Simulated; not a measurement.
Relaxation of C$_{2}$H$_{4}$BFO (9 atoms, charge 0, multiplicity 1), to a largest force component of 0.015 eV/Å in at most 40 steps.

All numbers below come from an electronic-structure code, RKS B3LYP/def2-SVP.

```xyz
9
Properties=species:S:1:pos:R:3
O -0.506 1.340 0.667
C 0.307 0.513 -0.017
C -0.108 0.382 -1.411
B 1.201 1.175 -1.120
F 2.320 2.071 -1.567
H -0.683 2.169 0.040
H 0.731 -0.402 0.509
H -0.985 0.915 -1.723
H 0.077 -0.633 -1.869
```

Problem. Where does it end, and by what steps?

Solution. The forces met the threshold. After 22 steps the energy has fallen by 1.442 eV; H6 moved furthest, 1.04 Å.

```json
{"step": "0", "energy less start (eV)": "0.0000", "largest force component (eV/Å)": "3.840", "accepted": "yes"}
{"step": "1", "energy less start (eV)": "-1.0376", "largest force component (eV/Å)": "2.093", "accepted": "yes"}
{"step": "2", "energy less start (eV)": "-1.2427", "largest force component (eV/Å)": "1.882", "accepted": "yes"}
{"step": "3", "energy less start (eV)": "-1.3233", "largest force component (eV/Å)": "0.408", "accepted": "yes"}
{"step": "4", "energy less start (eV)": "-1.3616", "largest force component (eV/Å)": "0.328", "accepted": "yes"}
{"step": "5", "energy less start (eV)": "-1.3755", "largest force component (eV/Å)": "0.726", "accepted": "yes"}
{"step": "6", "energy less start (eV)": "-1.3916", "largest force component (eV/Å)": "0.660", "accepted": "yes"}
{"step": "7", "energy less start (eV)": "-1.4084", "largest force component (eV/Å)": "0.497", "accepted": "yes"}
{"step": "8", "energy less start (eV)": "-1.4130", "largest force component (eV/Å)": "0.167", "accepted": "yes"}
{"step": "9", "energy less start (eV)": "-1.4184", "largest force component (eV/Å)": "0.101", "accepted": "yes"}
{"step": "10", "energy less start (eV)": "-1.4203", "largest force component (eV/Å)": "0.287", "accepted": "yes"}
{"step": "11", "energy less start (eV)": "-1.4227", "largest force component (eV/Å)": "0.270", "accepted": "yes"}
{"step": "12", "energy less start (eV)": "-1.4242", "largest force component (eV/Å)": "0.636", "accepted": "yes"}
{"step": "13", "energy less start (eV)": "-1.4297", "largest force component (eV/Å)": "0.438", "accepted": "yes"}
{"step": "14", "energy less start (eV)": "-1.4316", "largest force component (eV/Å)": "0.351", "accepted": "yes"}
{"step": "15", "energy less start (eV)": "-1.4399", "largest force component (eV/Å)": "0.114", "accepted": "yes"}
{"step": "16", "energy less start (eV)": "-1.4410", "largest force component (eV/Å)": "0.117", "accepted": "yes"}
{"step": "17", "energy less start (eV)": "-1.4414", "largest force component (eV/Å)": "0.082", "accepted": "yes"}
{"step": "18", "energy less start (eV)": "-1.4419", "largest force component (eV/Å)": "0.049", "accepted": "yes"}
{"step": "19", "energy less start (eV)": "-1.4421", "largest force component (eV/Å)": "0.025", "accepted": "yes"}
{"step": "20", "energy less start (eV)": "-1.4422", "largest force component (eV/Å)": "0.037", "accepted": "yes"}
{"step": "21", "energy less start (eV)": "-1.4423", "largest force component (eV/Å)": "0.021", "accepted": "yes"}
{"step": "22", "energy less start (eV)": "-1.4423", "largest force component (eV/Å)": "0.009", "accepted": "yes"}
```

```xyz
9
Properties=species:S:1:pos:R:3
O -0.740 1.493 0.465
C 0.262 0.683 -0.100
C 0.039 0.245 -1.606
B 1.171 1.183 -1.229
F 2.072 2.052 -1.635
H -0.311 2.168 1.008
H 0.563 -0.175 0.524
H -0.822 0.711 -2.110
H 0.121 -0.828 -1.807
```

Whether the end is a true minimum wasn't checked by a vibrational analysis.

Run time: 83 s on 1 CPU thread of a shared host.
